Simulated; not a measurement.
# Molecular dynamics of H8SeSiSn

input.yaml

```yaml
crystal:
  periodic: [false, false, false]
  atoms:
    - { symbol: Sn, position_ang: [-1.306401, -0.690737, 0.091599] }
    - { symbol: Si, position_ang: [0.881829, 1.015712, -0.907715] }
    - { symbol: H, position_ang: [-1.221194, -2.085459, -0.914792] }
    - { symbol: H, position_ang: [-2.272849, -0.866204, 1.520328] }
    - { symbol: H, position_ang: [-2.036571, 0.659603, -0.761891] }
    - { symbol: H, position_ang: [0.937903, -0.352899, 0.323402] }
    - { symbol: Se, position_ang: [1.038367, -1.558687, 1.697946] }
    - { symbol: H, position_ang: [0.381716, 2.326772, -0.355619] }
    - { symbol: H, position_ang: [0.384322, 0.862745, -2.324012] }
    - { symbol: H, position_ang: [2.391669, 1.077061, -0.955894] }
    - { symbol: H, position_ang: [0.82121, -0.387906, 2.586648] }
basis:
  gaussian: { orbitals: def2-SVP }
hamiltonian:
  xc: pbe
  dispersion: d4
md:
  timestep: 0.5
  n_steps: 200
  ensemble: nve
  temperature: 300.0
  initial_velocities: maxwell_boltzmann
  seed: 3465
```

Command:

```bash
$ dft run input.yaml --threads 2 --pin off --max-ram 3072MiB --backend cpu --events-out ev --progress --plain --runs-dir out
```

It starts at the highest image of a converged band. Of that band: Neighbouring images differ by up to 1.7 eV, so the band resolves the path poorly. A vibrational analysis at the climbing image gives one clearly imaginary mode, 1015i cm⁻¹: a first-order saddle point.

Output, in part (step lines, the closing report, with atoms numbered from 0):

```
md step     0: t =     0.00 fs  T =   300.0 K  F+E_penalty+E_count = -79161.53794608 eV  E_kin = 0.349002 eV  conserved = -79161.18894408 eV  (26 SCF iters)
md step     1: t =     0.50 fs  T =   296.5 K  F+E_penalty+E_count = -79161.53378908 eV  E_kin = 0.344899 eV  conserved = -79161.18889051 eV  (30 SCF iters)
md step     2: t =     1.00 fs  T =   286.4 K  F+E_penalty+E_count = -79161.52198274 eV  E_kin = 0.333203 eV  conserved = -79161.18878023 eV  (30 SCF iters)
md step     3: t =     1.50 fs  T =   271.3 K  F+E_penalty+E_count = -79161.50420625 eV  E_kin = 0.315573 eV  conserved = -79161.18863365 eV  (30 SCF iters)
md step     4: t =     2.00 fs  T =   252.9 K  F+E_penalty+E_count = -79161.48273424 eV  E_kin = 0.294260 eV  conserved = -79161.18847388 eV  (30 SCF iters)
md step     5: t =     2.50 fs  T =   233.6 K  F+E_penalty+E_count = -79161.46006895 eV  E_kin = 0.271746 eV  conserved = -79161.18832301 eV  (30 SCF iters)
md step     6: t =     3.00 fs  T =   215.2 K  F+E_penalty+E_count = -79161.43858865 eV  E_kin = 0.250389 eV  conserved = -79161.18819980 eV  (30 SCF iters)
md step     7: t =     3.50 fs  T =   199.5 K  F+E_penalty+E_count = -79161.42025197 eV  E_kin = 0.232136 eV  conserved = -79161.18811640 eV  (30 SCF iters)
[... lines left out ...]
Total energy: -79163.10091257 eV, -2909.1902998599 hartree
Atom 0 at    -1.318633    -0.973454     0.397190 Å, force    -2.319153    -0.051359    -1.130593 eV/Å
Atom 1 at     1.920954     2.168167    -1.847951 Å, force     0.525794     0.323225     1.151016 eV/Å
Atom 2 at    -0.721429    -0.976744    -1.217594 Å, force    -0.065214     0.178972    -0.123555 eV/Å
Atom 3 at    -2.432996    -2.362866     0.488567 Å, force     0.167999     0.542412    -0.002482 eV/Å
Atom 4 at    -2.115590     0.499328     0.896598 Å, force     0.207104    -0.216703    -0.089335 eV/Å
Atom 5 at     3.083573     2.417089    -0.850527 Å, force    -0.514798    -0.082717    -0.509555 eV/Å
Atom 6 at     0.646692    -1.590758     1.613164 Å, force     1.930208    -0.262417     1.632251 eV/Å
Atom 7 at     0.757668     3.001428    -1.433103 Å, force    -0.180201     0.226968     0.087584 eV/Å
Atom 8 at     1.476555     0.756641    -1.649050 Å, force     0.087688    -0.241070    -0.364510 eV/Å
Atom 9 at     2.335321     2.635372    -3.196562 Å, force     0.073035    -0.248201    -0.343170 eV/Å
Atom 10 at     0.176957    -1.038839     2.930176 Å, force     0.087537    -0.169111    -0.307650 eV/Å
Dipole moment:    -0.132560     0.121741     0.024579 e Å
```

The steps, from the saved trajectory:

```tsv
time (fs)	T (K)	potential energy less start (eV)	conserved less start (meV/atom)
0.0	300	0.000	0.00
3.0	215	0.099	0.07
6.0	180	0.140	0.06
9.0	199	0.118	0.06
12.0	305	-0.005	0.08
15.0	491	-0.223	-0.09
18.0	430	-0.150	0.16
21.0	732	-0.504	-0.13
24.0	601	-0.350	0.08
27.0	682	-0.444	0.09
30.0	1003	-0.820	-0.14
33.0	943	-0.746	0.20
36.0	1339	-1.211	-0.16
39.0	1247	-1.101	0.06
42.0	1251	-1.106	0.07
45.0	1488	-1.383	-0.08
48.0	1391	-1.268	0.10
51.0	1570	-1.479	-0.10
54.0	1573	-1.481	0.02
57.0	1492	-1.386	0.07
60.0	1633	-1.550	-0.01
63.0	1621	-1.537	-0.02
66.0	1610	-1.524	-0.01
69.0	1664	-1.587	-0.03
72.0	1503	-1.398	0.07
75.0	1569	-1.475	0.04
78.0	1648	-1.570	-0.13
81.0	1415	-1.295	0.15
84.0	1547	-1.452	-0.11
87.0	1301	-1.164	0.09
90.0	1311	-1.175	0.08
93.0	1535	-1.438	-0.14
96.0	1368	-1.240	0.18
99.0	1633	-1.552	-0.13
```

All steps were run. The conserved energy stayed within 0.2 meV per atom of its start (net change -0.09 meV per atom), so the integration is sound. The system heated up, since it started high on the potential surface and ran downhill. A run of 0.1 ps of so small a system gives no equilibrium averages. The orbitals stay closed-shell, which can raise the energy where a bond breaks towards radicals; this wasn't checked here.

The step under study would form Sn1–Se7, Si2–H6 and break Sn1–Si2, H6–Se7. These pairs go: Sn1–Se7 2.97 → 2.39 Å, Si2–H6 1.84 → 1.55 Å, Sn1–Si2 2.95 → 5.04 Å, H6–Se7 1.83 → 5.30 Å. In the last frame they stand as after the step (other bonds may differ from the relaxed reactants and products). It ends as H4SeSn + H4Si. Pairs count as bonded within 1.25 times the sum of covalent radii (0.12 Å more for H–H).

Last frame:

```xyz
11
Properties=species:S:1:pos:R:3
Sn -1.319 -0.974 0.397
Si 1.921 2.168 -1.848
H -0.721 -0.977 -1.218
H -2.433 -2.363 0.489
H -2.116 0.499 0.897
H 3.084 2.417 -0.851
Se 0.647 -1.591 1.613
H 0.758 3.001 -1.433
H 1.477 0.757 -1.649
H 2.335 2.635 -3.197
H 0.177 -1.039 2.930
```

Run time: 7.7 min on 2 threads of Arm Neoverse V1, with other jobs on the host, peak memory 0.16 GiB.
